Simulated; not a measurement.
Relaxation of C3H9SeSi (intended: SMILES C[Si](C)(C)[Se]; bond C1-Si2 stretched by 0.5 A). Method: B3LYP (VWN5)/def2-TZVP, unrestricted.

Input:
```yaml
crystal:
  periodic: [false, false, false]
  atoms:
    - { symbol: C, position_ang: [-0.5743, 1.9841, -0.6663] }
    - { symbol: Si, position_ang: [0.1408, -0.0193, 0.4596] }
    - { symbol: C, position_ang: [1.6966, -0.7464, -0.3689] }
    - { symbol: C, position_ang: [-1.2668, -1.3041, 0.5165] }
    - { symbol: Se, position_ang: [0.6893, 0.5407, 2.628] }
    - { symbol: H, position_ang: [-0.7465, 1.7952, -1.7217] }
    - { symbol: H, position_ang: [-1.4972, 2.3637, -0.2381] }
    - { symbol: H, position_ang: [0.1754, 2.7655, -0.5827] }
    - { symbol: H, position_ang: [2.1571, -1.5003, 0.2633] }
    - { symbol: H, position_ang: [1.4505, -1.2104, -1.3198] }
    - { symbol: H, position_ang: [2.4366, 0.0278, -0.5519] }
    - { symbol: H, position_ang: [-1.6729, -1.4746, -0.4753] }
    - { symbol: H, position_ang: [-2.0767, -0.9671, 1.1551] }
    - { symbol: H, position_ang: [-0.912, -2.2549, 0.9018] }
basis:
  gaussian: { orbitals: def2-TZVP }
hamiltonian:
  xc: b3lyp5
magnetization:
  spin_polarized: true
  initial_magnetization: 1
relax:
  f_tol: 0.004
  max_steps: 150
  escape_saddle: false
```

Output:

```
[...]
integrals: 0.20 GiB planned
1606 factors; their error is unknown
mean field: 2.34 GiB planned
mean field evaluation 256: about -76481.7344 eV, gradient 1.2e-5 eV
mean field -76481.73440738 eV, -2810.6518982896 hartree, gradient 3.6e-8 eV, S^2 0.752783; 0 other end points of the search recorded, 0 dependent functions left out
the calculation of the forces begins
reference -76481.73470619 eV, -2810.6519092708 hartree; 38, 37 occupied and 194, 195 virtual orbitals, 1606 factors
relax step  12: F+E_penalty+E_count = -76481.73440738 eV  Δ(F+E_penalty+E_count) = -1.672e-4 eV  max|allowed force component| = 1.993e-2 eV/Å  Δτ_max = 0.0128 Å  (104 SCF iters, accepted)
these checks for a lower state are left out or cut short: starts, cluster_reference, orbital_swaps, neighbouring_geometries, increment
integrals: 0.20 GiB planned
1606 factors; their error is unknown
mean field: 2.34 GiB planned
mean field -76481.73467865 eV, -2810.6519082585 hartree, gradient 2.4e-8 eV, S^2 0.752783; 0 other end points of the search recorded, 0 dependent functions left out
the calculation of the forces begins
reference -76481.73497755 eV, -2810.6519192430 hartree; 38, 37 occupied and 194, 195 virtual orbitals, 1606 factors
relax step  13: F+E_penalty+E_count = -76481.73467865 eV  Δ(F+E_penalty+E_count) = -2.713e-4 eV  max|allowed force component| = 2.798e-2 eV/Å  Δτ_max = 0.0124 Å  (104 SCF iters, accepted)
these checks for a lower state are left out or cut short: starts, cluster_reference, orbital_swaps, neighbouring_geometries, increment
integrals: 0.20 GiB planned
1606 factors; their error is unknown
mean field: 2.34 GiB planned
mean field evaluation 288: about -76481.7350 eV, gradient 1.6e-5 eV
mean field -76481.73500638 eV, -2810.6519203025 hartree, gradient 2.3e-8 eV, S^2 0.752783; 0 other end points of the search recorded, 0 dependent functions left out
the calculation of the forces begins
reference -76481.73530538 eV, -2810.6519312906 hartree; 38, 37 occupied and 194, 195 virtual orbitals, 1606 factors
relax step  14: F+E_penalty+E_count = -76481.73500638 eV  Δ(F+E_penalty+E_count) = -3.277e-4 eV  max|allowed force component| = 2.988e-2 eV/Å  Δτ_max = 0.0142 Å  (104 SCF iters, accepted)
these checks for a lower state are left out or cut short: starts, cluster_reference, orbital_swaps, neighbouring_geometries, increment
integrals: 0.20 GiB planned
1606 factors; their error is unknown
mean field: 2.34 GiB planned
mean field -76481.73015655 eV, -2810.6517420744 hartree, gradient 2.8e-6 eV, S^2 0.752804; 0 other end points of the search recorded, 0 dependent functions left out
the calculation of the forces begins
reference -76481.73045577 eV, -2810.6517530708 hartree; 38, 37 occupied and 194, 195 virtual orbitals, 1606 factors
relax step  15: F+E_penalty+E_count = -76481.73015655 eV  Δ(F+E_penalty+E_count) = +4.850e-3 eV  max|allowed force component| = 1.225e-1 eV/Å  Δτ_max = 0.0903 Å  (63 SCF iters, rejected (line search))
these checks for a lower state are left out or cut short: starts, cluster_reference, orbital_swaps, neighbouring_geometries, increment
integrals: 0.20 GiB planned
1606 factors; their error is unknown
mean field: 2.34 GiB planned
mean field evaluation 320: about -76481.7351 eV, gradient 2.3e-2 eV
mean field -76481.73513467 eV, -2810.6519250169 hartree, gradient 5.3e-8 eV, S^2 0.752790; 0 other end points of the search recorded, 0 dependent functions left out
the calculation of the forces begins
reference -76481.73543352 eV, -2810.6519359998 hartree; 38, 37 occupied and 194, 195 virtual orbitals, 1606 factors
relax step  16: F+E_penalty+E_count = -76481.73513467 eV  Δ(F+E_penalty+E_count) = -1.283e-4 eV  max|allowed force component| = 6.544e-2 eV/Å  Δτ_max = 0.0451 Å  (103 SCF iters, accepted)
these checks for a lower state are left out or cut short: starts, cluster_reference, orbital_swaps, neighbouring_geometries, increment
integrals: 0.20 GiB planned
1606 factors; their error is unknown
mean field: 2.34 GiB planned
mean field -76481.73553599 eV, -2810.6519397655 hartree, gradient 4.7e-8 eV, S^2 0.752785; 0 other end points of the search recorded, 0 dependent functions left out
the calculation of the forces begins
reference -76481.73583496 eV, -2810.6519507524 hartree; 38, 37 occupied and 194, 195 virtual orbitals, 1606 factors
relax step  17: F+E_penalty+E_count = -76481.73553599 eV  Δ(F+E_penalty+E_count) = -4.013e-4 eV  max|allowed force component| = 1.057e-2 eV/Å  Δτ_max = 0.0193 Å  (102 SCF iters, accepted)
these checks for a lower state are left out or cut short: starts, cluster_reference, orbital_swaps, neighbouring_geometries, increment
integrals: 0.20 GiB planned
1606 factors; their error is unknown
mean field: 2.34 GiB planned
mean field evaluation 352: about -76481.7353 eV, gradient 3.4e-1 eV
mean field -76481.73560082 eV, -2810.6519421479 hartree, gradient 2.7e-8 eV, S^2 0.752784; 0 other end points of the search recorded, 0 dependent functions left out
the calculation of the forces begins
reference -76481.73589976 eV, -2810.6519531335 hartree; 38, 37 occupied and 194, 195 virtual orbitals, 1606 factors
relax step  18: F+E_penalty+E_count = -76481.73560082 eV  Δ(F+E_penalty+E_count) = -6.483e-5 eV  max|allowed force component| = 5.435e-3 eV/Å  Δτ_max = 0.0059 Å  (100 SCF iters, accepted)
these checks for a lower state are left out or cut short: starts, cluster_reference, orbital_swaps, neighbouring_geometries, increment
integrals: 0.20 GiB planned
1606 factors; their error is unknown
mean field: 2.34 GiB planned
mean field -76481.73562237 eV, -2810.6519429397 hartree, gradient 4.1e-8 eV, S^2 0.752784; 0 other end points of the search recorded, 0 dependent functions left out
the calculation of the forces begins
reference -76481.73592125 eV, -2810.6519539232 hartree; 38, 37 occupied and 194, 195 virtual orbitals, 1606 factors
relax step  19: F+E_penalty+E_count = -76481.73562237 eV  Δ(F+E_penalty+E_count) = -2.155e-5 eV  max|allowed force component| = 5.715e-3 eV/Å  Δτ_max = 0.0093 Å  (101 SCF iters, accepted)
these checks for a lower state are left out or cut short: starts, cluster_reference, orbital_swaps, neighbouring_geometries, increment
integrals: 0.20 GiB planned
1606 factors; their error is unknown
mean field: 2.34 GiB planned
mean field evaluation 384: about -76481.3958 eV, gradient 3.5e-1 eV
mean field -76481.73562936 eV, -2810.6519431966 hartree, gradient 4.3e-8 eV, S^2 0.752784; 0 other end points of the search recorded, 0 dependent functions left out
the calculation of the forces begins
reference -76481.73592821 eV, -2810.6519541793 hartree; 38, 37 occupied and 194, 195 virtual orbitals, 1606 factors
relax step  20: F+E_penalty+E_count = -76481.73562936 eV  Δ(F+E_penalty+E_count) = -6.991e-6 eV  max|allowed force component| = 3.333e-3 eV/Å  Δτ_max = 0.0026 Å  (92 SCF iters, accepted)
integrals: 0.20 GiB planned
1606 factors; their error is unknown
mean field: 2.34 GiB planned
mean field evaluation 416: about -76481.7356 eV, gradient 4.2e-3 eV
mean field evaluation 448: about -76481.7352 eV, gradient 1.6e-1 eV
mean field -76481.73562936 eV, -2810.6519431966 hartree, gradient 4.3e-8 eV, S^2 0.752784; 4 other end points of the search recorded, 0 dependent functions left out
the calculation of the forces begins
reference -76481.73592821 eV, -2810.6519541793 hartree; 38, 37 occupied and 194, 195 virtual orbitals, 1606 factors
Total energy: -76481.73592821 eV, -2810.6519541793 hartree
Atom 0 at    -0.493286     1.639934    -0.529929 Å, force     0.000682     0.000806    -0.001301 eV/Å
Atom 1 at     0.090581     0.116431     0.402756 Å, force    -0.000026    -0.000216     0.003333 eV/Å
Atom 2 at     1.641368    -0.598213    -0.393723 Å, force     0.000623    -0.000916    -0.001689 eV/Å
Atom 3 at    -1.279888    -1.168397     0.459252 Å, force     0.001093    -0.001049    -0.002528 eV/Å
Atom 4 at     0.726022     0.693823     2.548604 Å, force     0.000497     0.000869     0.001717 eV/Å
Atom 5 at    -0.785696     1.373173    -1.550206 Å, force    -0.000572     0.000274    -0.000038 eV/Å
Atom 6 at    -1.358365     2.095912    -0.043599 Å, force     0.000212    -0.000611    -0.000382 eV/Å
Atom 7 at     0.294732     2.393103    -0.585538 Å, force    -0.000480    -0.000629     0.000481 eV/Å
Atom 8 at     1.999723    -1.479292     0.141281 Å, force    -0.001466     0.000315    -0.000048 eV/Å
Atom 9 at     1.411399    -0.897156    -1.421148 Å, force     0.000604    -0.000263    -0.000119 eV/Å
Atom 10 at     2.449894     0.133898    -0.428918 Å, force    -0.000864     0.000448     0.000102 eV/Å
Atom 11 at    -1.576394    -1.453388    -0.554924 Å, force    -0.000803    -0.000333     0.000881 eV/Å
Atom 12 at    -2.165187    -0.782649     0.969383 Å, force     0.000774     0.000127    -0.000170 eV/Å
Atom 13 at    -0.955001    -2.067279     0.986308 Å, force    -0.000276     0.001176    -0.000237 eV/Å
Dipole moment:    -0.107799    -0.112353    -0.404902 e Å
```

Vibrations at the relaxed geometry, end of the output:

```
Atom 6 at    -1.358365     2.095912    -0.043598 Å, force     0.000214    -0.000625    -0.000454 eV/Å
Atom 7 at     0.294732     2.393103    -0.585538 Å, force    -0.000491    -0.000609     0.000473 eV/Å
Atom 8 at     1.999723    -1.479292     0.141282 Å, force    -0.001373     0.000286    -0.000133 eV/Å
Atom 9 at     1.411399    -0.897156    -1.421148 Å, force     0.000596    -0.000191    -0.000108 eV/Å
Atom 10 at     2.449894     0.133899    -0.428918 Å, force    -0.000754     0.000344     0.000087 eV/Å
Atom 11 at    -1.576394    -1.453388    -0.554924 Å, force    -0.000847    -0.000260     0.000864 eV/Å
Atom 12 at    -2.165187    -0.782649     0.969383 Å, force     0.000788     0.000057    -0.000159 eV/Å
Atom 13 at    -0.955001    -2.067279     0.986308 Å, force    -0.000298     0.001178    -0.000200 eV/Å
Dipole moment:    -0.107801    -0.112353    -0.404902 e Å
Vibrations: 106.81 143.48 146.05 161.99 171.52 196.53 216.85 217.51 354.74 609.93 676.31 691.07 699.13 708.58 746.81 865.33 866.64 871.10 1280.77 1284.01 1294.92 1445.12 1448.44 1455.27 1456.32 1460.34 1472.89 3019.64 3021.72 3022.90 3087.53 3089.47 3091.67 3105.86 3106.40 3110.84 cm⁻¹, zero-point energy 3.019293 eV
```

Outcome: the intended bonds are there; minimum. <S²> = 0.75. Bonds are judged by distance (1.2 times the sum of covalent radii, 1.32 for bridging hydrogen, 1.5 where pieces are held stiffly; atoms across a flat four-ring of two O, N, S or halogen bridges, and doubly bridged s-block atoms, are not joined).
